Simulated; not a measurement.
The gradient vanishes at this geometry of B2(CH3)4.

```xyz
18

B     -0.0180     0.0000    -0.7645
B      0.0180     0.0000     0.7645
C     -0.0067     0.0000    -2.3396
H      1.0169     0.0000    -2.7407
H     -0.5112    -0.8857    -2.7638
H     -0.5112     0.8857    -2.7638
C      0.0067     0.0000     2.3396
H     -1.0169     0.0000     2.7407
H      0.5112    -0.8857     2.7638
H      0.5112     0.8857     2.7638
C      1.5752     0.0000    -0.0611
H      1.9390     0.0000     0.9766
H      2.0274    -0.9014    -0.5056
H      2.0274     0.9014    -0.5056
C     -1.5752     0.0000     0.0611
H     -1.9390     0.0000    -0.9766
H     -2.0274    -0.9014     0.5056
H     -2.0274     0.9014     0.5056
```
Charge 0, spin multiplicity 1.

**Question.** Is this stationary point a minimum or a saddle point for PBE-D3(BJ)/def2-TZVP, restricted as run? Give the evidence from the Hessian.

**Answer.** Saddle of order 3, 478i, 92i, 81i cm⁻¹. Vibrational wavenumbers (cm⁻¹): 478i, 92i, 81i, 58, 152, 190, 252, 303, 343, 404, 499, 568 (the lowest ones). The lowest imaginary mode moves mainly H13, H14, H18, H17, B1. Stepping along it and relaxing lowers the energy by 68.5 kcal/mol: the atoms rearrange to a network that is three-dimensional, 17 bonds (2 B with 3 neighbours, 4 C with 4 neighbours), SMILES CB(C)B(C)C, and the point group is then D2 (minimum). The finite-difference Hessian keeps the D3 coordination weights fixed.
